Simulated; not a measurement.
Reactions of `Cl[CH2][GeH2][SeH]`.

Gas-phase electronic energies from the program, PBE0-D4/def2-TZVP geometries. CBS: MP2 limit from def2 TZ/QZ plus the TZ coupled-cluster correction, frozen cores. For Ge, Se outer-core shells are correlated without core-valence functions, which leaves a few kJ/mol of doubt a bond. Scalar relativity is left out up to krypton. Each species was taken in one conformer, which may not be the lowest.

(1) Order these by ΔE at CCSD(T)/CBS, lowest first. (Estimate.)
A. `Cl[CH2][GeH2][SeH]` + `CC(=O)F` → `[F][GeH2][CH2]Cl` + `CC(=O)[SeH]`
B. `Cl[CH2][GeH2][SeH]` + `CC(O)(F)F` → `[OH][GeH2][CH2]Cl` + `CC(F)(F)[SeH]`
C. `Cl[CH2][GeH2][SeH]` + `CB(C)F` → `[CH3][GeH2][SeH]` + `CB(F)CCl`

Largest T1 diagnostic: 0.014, for `CC(=O)F`.

## Answers

(1) C (-0.8 kcal/mol), A (+3.6 kcal/mol), B (+16.5 kcal/mol).

Wall times of runs on species here: PBE0-D4/def2-TZVP vibrational analysis (7 runs), 36 s to 2.6 min each. They ran on 2 to 4 threads of various Arm Neoverse and Intel Xeon processors (where recorded). Some shared hosts; development build.
